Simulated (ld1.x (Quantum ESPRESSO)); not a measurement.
## Transferability test, TM semilocal potential for Au (Z = 79)

gold (Au), norm-conserving Troullier–Martins (semilocal form), made with ld1.x (Quantum ESPRESSO) 7.5 (Wu–Cohen, scalar-relativistic). Core [Xe], reference 4f14 5d10 6s1 6p0. Waves: 6p (bound, empty): rc 4.00 bohr; 5d (bound): rc 1.85 bohr; 4f (bound): rc 0.75 bohr; 6s (bound): rc 2.25 bohr. Local part: the s channel. Core correction: none.

Energies are relative to the spin-unpolarised reference configuration 4f14 5d10 6s1 6p0; without spin polarisation the order of configurations can differ from experiment.

```json
{"valence configuration": "4f14 5d10 6s0 6p0", "charge": "+1", "ΔE all-electron (eV)": "9.444", "error AE − PS (meV)": "-13"}
{"valence configuration": "4f14 5d9 6s0 6p0", "charge": "+2", "ΔE all-electron (eV)": "30.688", "error AE − PS (meV)": "-2.0"}
{"valence configuration": "4f14 5d8 6s0 6p0", "charge": "+3", "ΔE all-electron (eV)": "64.604", "error AE − PS (meV)": "-37"}
{"valence configuration": "4f14 5d9 6s1 6p0", "charge": "+1", "ΔE all-electron (eV)": "12.153", "error AE − PS (meV)": "-10"}
{"valence configuration": "4f13 5d10 6s1 6p0", "charge": "+1", "ΔE all-electron (eV)": "92.712", "error AE − PS (meV)": "-1452"}
{"valence configuration": "4f14 5d7 6s0 6p0", "charge": "+4", "ΔE all-electron (eV)": "112.355", "error AE − PS (meV)": "-166"}
{"valence configuration": "4f14 5d9 6s1 6p1", "charge": "0", "ΔE all-electron (eV)": "7.589", "error AE − PS (meV)": "-4.0"}
```

A Bessel basis up to 400 Ry misses an occupied level by 0.21 Ry, so cutoffs and ghosts were not judged.

The run behind this took 2.4 s on one thread (processor not recorded).
